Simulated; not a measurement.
Geometry (Å), basis cc-pVTZ-DK:
```xyz
3

Si     0.00000     0.00000    -1.76184
C      0.00000     0.00000     0.00000
Si     0.00000     0.00000     1.76184
```

Output of a run of the program:

```
Functional definition: HF
integrals: 0.16 GiB planned
600 factors; integrals over basis functions are off by at most 1.4e-3 eV
mean field: 0.27 GiB planned
mean field evaluation 1: about -16766.7506 eV, gradient 4.3e1 eV
mean field evaluation 2: about -16766.8882 eV, gradient 4.3e1 eV
mean field evaluation 4: about -16776.5833 eV, gradient 3.9e0 eV
mean field evaluation 8: about -16776.7709 eV, gradient 3.9e-1 eV
mean field evaluation 16: about -16776.7782 eV, gradient 9.9e-2 eV
mean field evaluation 32: about -16776.9460 eV, gradient 1.2e0 eV
mean field evaluation 64: about -16776.7749 eV, gradient 2.1e-1 eV
mean field evaluation 96: about -16776.7794 eV, gradient 1.4e-6 eV
mean field evaluation 128: about -16775.6329 eV, gradient 1.7e-6 eV
mean field evaluation 160: about -16775.9583 eV, gradient 2.1e0 eV
mean field evaluation 192: about -16778.4100 eV, gradient 3.6e-1 eV
mean field evaluation 224: about -16777.5189 eV, gradient 3.9e0 eV
mean field evaluation 256: about -16770.7183 eV, gradient 1.5e1 eV
mean field evaluation 288: about -16778.4392 eV, gradient 1.2e-6 eV
mean field evaluation 320: about -16776.1228 eV, gradient 1.0e0 eV
mean field evaluation 352: about -16776.7784 eV, gradient 9.3e-2 eV
mean field evaluation 384: about -16775.1619 eV, gradient 7.3e-2 eV
mean field evaluation 416: about -16774.7260 eV, gradient 2.6e-3 eV
mean field evaluation 448: about -16775.2584 eV, gradient 5.9e-2 eV
mean field evaluation 480: about -16775.5528 eV, gradient 2.1e-2 eV
mean field evaluation 512: about -16776.0829 eV, gradient 2.1e0 eV
mean field evaluation 544: about -16775.6329 eV, gradient 5.1e-2 eV
mean field evaluation 576: about -16778.4392 eV, gradient 8.1e-4 eV
mean field evaluation 608: about -16774.8243 eV, gradient 6.2e0 eV
mean field evaluation 640: about -16774.6674 eV, gradient 1.1e0 eV
mean field evaluation 672: about -16774.1775 eV, gradient 7.4e-2 eV
mean field evaluation 704: about -16773.6270 eV, gradient 6.8e-3 eV
mean field evaluation 736: about -16775.6063 eV, gradient 6.1e-2 eV
mean field evaluation 768: about -16775.2565 eV, gradient 1.9e-1 eV
mean field evaluation 800: about -16772.3199 eV, gradient 6.7e-2 eV
mean field evaluation 832: about -16775.5492 eV, gradient 3.2e-1 eV
mean field evaluation 864: about -16775.2049 eV, gradient 1.7e-1 eV
mean field evaluation 896: about -16778.4392 eV, gradient 2.5e-2 eV
mean field evaluation 928: about -16775.6318 eV, gradient 2.1e-1 eV
mean field evaluation 960: about -16776.1145 eV, gradient 1.0e0 eV
mean field evaluation 992: about -16775.6153 eV, gradient 3.5e-1 eV
mean field evaluation 1024: about -16774.3867 eV, gradient 1.1e0 eV
mean field evaluation 1056: about -16773.6263 eV, gradient 1.2e-1 eV
mean field evaluation 1088: about -16774.2383 eV, gradient 1.1e-3 eV
mean field evaluation 1120: about -16775.2133 eV, gradient 6.3e-2 eV
mean field evaluation 1152: about -16770.7032 eV, gradient 1.4e1 eV
mean field evaluation 1184: about -16777.9082 eV, gradient 6.6e0 eV
mean field evaluation 1216: about -16778.4392 eV, gradient 1.1e-2 eV
mean field evaluation 1248: about -16776.1244 eV, gradient 8.3e-1 eV
mean field evaluation 1280: about -16778.4392 eV, gradient 2.5e-3 eV
mean field evaluation 1312: about -16775.2585 eV, gradient 6.9e-4 eV
mean field evaluation 1344: about -16775.4100 eV, gradient 1.8e0 eV
mean field evaluation 1376: about -16773.9125 eV, gradient 1.2e0 eV
mean field evaluation 1408: about -16774.7260 eV, gradient 1.2e-2 eV
mean field evaluation 1440: about -16774.2043 eV, gradient 6.2e0 eV
mean field evaluation 1472: about -16775.1912 eV, gradient 1.2e0 eV
mean field evaluation 1504: about -16775.6329 eV, gradient 2.3e-6 eV
mean field evaluation 1536: about -16778.4392 eV, gradient 3.3e-2 eV
mean field evaluation 1568: about -16778.4389 eV, gradient 8.5e-2 eV
mean field evaluation 1600: about -16775.6329 eV, gradient 6.4e-3 eV
mean field evaluation 1632: about -16776.7793 eV, gradient 1.9e-2 eV
mean field evaluation 1664: about -16775.1620 eV, gradient 6.4e-4 eV
mean field evaluation 1696: about -16774.3651 eV, gradient 3.9e0 eV
mean field evaluation 1728: about -16775.6901 eV, gradient 3.7e0 eV
mean field evaluation 1760: about -16775.2696 eV, gradient 6.2e-1 eV
mean field evaluation 1792: about -16775.0867 eV, gradient 1.6e0 eV
mean field evaluation 1824: about -16776.2339 eV, gradient 1.7e1 eV
mean field evaluation 1856: about -16775.4952 eV, gradient 7.2e-1 eV
mean field -16778.43924991 eV, -616.5962695997 hartree, gradient 1.2e-6 eV, S^2 0.762486; 22 other end points of the search recorded, 0 dependent functions left out
determinant -16778.43924991 eV, -616.5962695997 hartree, with singles and doubles -16786.88531570 eV, -616.9066567923 hartree
determinant -16776.77936903 eV, -616.5352701022 hartree, with singles and doubles -16786.13983133 eV, -616.8792607470 hartree
determinant -16776.15956937 eV, -616.5124928850 hartree, with singles and doubles -16783.86145544 eV, -616.7955319775 hartree
determinant -16775.63292983 eV, -616.4931392390 hartree, with singles and doubles -16783.74408489 eV, -616.7912186894 hartree
determinant -16775.60653686 eV, -616.4921693152 hartree, with singles and doubles -16783.76266371 eV, -616.7919014485 hartree
determinant -16775.55284687 eV, -616.4901962442 hartree, with singles and doubles -16783.64871627 eV, -616.7877139571 hartree
determinant -16775.25850416 eV, -616.4793793492 hartree, with singles and doubles -16783.68000402 eV, -616.7888637607 hartree
determinant -16775.20614467 eV, -616.4774551733 hartree, with singles and doubles -16783.46847761 eV, -616.7810903087 hartree
determinant -16775.16203923 eV, -616.4758343285 hartree, with singles and doubles -16783.40510730 eV, -616.7787614928 hartree
11 core orbitals not correlated
reference -16778.43924991 eV, -616.5962695997 hartree; 6, 5 occupied and 81, 82 virtual orbitals, 600 factors
second order -7.37715776 eV of doubles, -0.00000000 eV of singles
coupled cluster: 0.39 GiB planned
cycle   1  -8.29969840 eV  change   -4.2e-1 eV  update   2.4e-2
cycle   2  -8.31964432 eV  change   -2.0e-2 eV  update   4.5e-3
cycle   3  -8.31890278 eV  change    7.4e-4 eV  update   1.7e-3
cycle   4  -8.32058735 eV  change   -1.7e-3 eV  update   6.7e-4
cycle   5  -8.32093094 eV  change   -3.4e-4 eV  update   3.3e-4
cycle   6  -8.32090240 eV  change    2.9e-5 eV  update   1.2e-4
cycle   7  -8.32094373 eV  change   -4.1e-5 eV  update   4.1e-5
cycle   8  -8.32094292 eV  change    8.0e-7 eV  update   1.5e-5
cycle   9  -8.32093769 eV  change    5.2e-6 eV  update   5.5e-6
perturbative correction -0.47406653 eV, -0.0174216235 hartree
Total energy: -16787.23425413 eV, -616.9194800433 hartree
Relativity: scalar
```

Problem. Write an input that produces this run.

Solution. This is not unique; one that fits is 
Input:
```yaml
crystal:
  periodic: [false, false, false]
  atoms:
    - {symbol: Si, position_ang: [-0.00000000, -0.00000000, -1.76183866]}
    - {symbol: C, position_ang: [0.00000000, 0.00000000, 0.00000000]}
    - {symbol: Si, position_ang: [0.00000000, 0.00000000, 1.76183866]}
basis:
  gaussian:
    orbitals: cc-pVTZ-DK
total_charge: 1
magnetization: {spin_polarized: true, initial_magnetization: 1}
correlation: {method: ccsd_t, electrons: outside_noble_gas}
```
